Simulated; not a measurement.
Pu85+, configuration [He] 2s2 2p5.

All-electron calculation, scalar-relativistic Kohn-Sham, PBEsol, spin-polarised, spherical densities, point nucleus; open shells are filled with parallel spins first (spin-orbit coupling, left out, can overturn this in heavy ions). Program: a radial shooting solver on a logarithmic mesh with Libxc functionals.

Energy parts (hartree):
part                       energy
total                 -18022.8581
kinetic                22989.1395
electron-nucleus      -41761.5330
Hartree                  915.7914
exchange-correlation    -166.2561

Orbitals (lengths in bohr, moments of r in powers of bohr):
1s up: occ. 1; eigenvalue (hartree) -4846.581; <r^4> 1.726e-07
1s down: occ. 1; eigenvalue (hartree) -4845.818; <r^4> 1.725e-07
2s up: occ. 1; eigenvalue (hartree) -1172.264; <r^4> 0.00002169
2s down: occ. 1; eigenvalue (hartree) -1171.060; <r^4> 0.00002173
2p up: occ. 3; eigenvalue (hartree) -1024.857; <r^4> 0.00001954
2p down: occ. 2; eigenvalue (hartree) -1023.496; <r^4> 0.00001960

The highest occupied level is 2p down at -27851 eV. The density falls to 0.001 e/bohr^3 at r = 0.25 bohr.

Timing: the calculation behind this took 0.06 s on one thread (processor not recorded).
